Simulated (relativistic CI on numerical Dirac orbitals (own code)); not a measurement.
Radial parameters of U III

Method of calculation: Dirac-Coulomb-Breit CI, KLI orbitals optimised for each configuration, QED by a radiative potential, valence Slater integrals scaled by 0.85, P86 correlation energy added to each configuration (own radial code, finite nucleus).

Slater integrals F^k, G^k are unscaled and averaged over j, outside the closed core [Rn]; ζ comes from projecting the Hamiltonian with its Breit term on Σ l·s of the shell.

- 5f4: F^2(5f,5f) = 62311, F^4(5f,5f) = 39857, F^6(5f,5f) = 28957, ζ(5f) = 1435.5 cm⁻¹; <r>(5f) = 1.558, <r^2>(5f) = 3.038 (bohr units).
- 5f3 6d: F^2(5f,5f) = 66409, F^4(5f,5f) = 42756, F^6(5f,5f) = 31156, ζ(5f) = 1629.3, F^2(5f,6d) = 31214, F^4(5f,6d) = 17369, G^1(5f,6d) = 21489, G^3(5f,6d) = 15443, G^5(5f,6d) = 11454, ζ(6d) = 1248.9 cm⁻¹; <r>(5f) = 1.476, <r^2>(5f) = 2.69, <r>(6d) = 2.758, <r^2>(6d) = 8.695 (bohr units).
- 5f3 7s: F^2(5f,5f) = 67232, F^4(5f,5f) = 43350, F^6(5f,5f) = 31611, ζ(5f) = 1639.7, G^3(5f,7s) = 5625.3 cm⁻¹; <r>(5f) = 1.462, <r^2>(5f) = 2.632, <r>(7s) = 3.565, <r^2>(7s) = 14.14 (bohr units).

In this model ζ of a weakly bound d, f or g electron outside closed shells comes out too small, for d by up to a factor of two or three and at times with the wrong sign; that of an outer p electron is too small as well.

For a near-neutral ion this model can misplace configurations by up to about 10,000 cm⁻¹ (more where the count of f electrons changes) and terms by 10 to 25 % of their spread. Rates follow the energies as ν³ (E1, M1) or ν⁵ (E2), so they and the lifetimes can be off by large factors. The fine structure of a lone outer electron comes out too small, for d and f at times inverted, and misplaced configurations move strength between like terms. 15 of the 25 excited levels that our extract of the measured tables holds in this range could be paired (the sources list more); they are missed by 7726 cm⁻¹ on average and 12097 at most, and levels without a partner can miss by more. Some levels of the ground configuration have no partner and can miss by 10 % or more. The computed lowest level isn't the tabulated ground level, which NIST ASD gives as 5f4 5I4.

Averages of the first 10 configurations, taken without configuration mixing, which lowers the lowest level and can move excited configurations by several eV; other configurations of the list can lie among them:

| Configuration | Parity | States | Average energy above the lowest level (eV) |
| --- | --- | --- | --- |
| 5f4 | even | 1001 | 4.7 |
| 5f3 6d | odd | 3640 | 4.1 |
| 5f3 7s | odd | 728 | 4.0 |
| 5f3 7p | even | 2184 | 8.6 |
| 5f2 6d 7p | odd | 5460 | 11.1 |
| 5f2 7s 7p | odd | 1092 | 11.7 |
| 5f3 8s | odd | 728 | 12.8 |
| 5f3 8p | even | 2184 | 14.6 |
| 5f2 6d 7s | even | 1820 | 6.2 |
| 5f 6d2 7s | odd | 1260 | 11.1 |

The calculation behind this took 5.6 s on one thread of Arm Neoverse N1. The host was shared with other jobs.
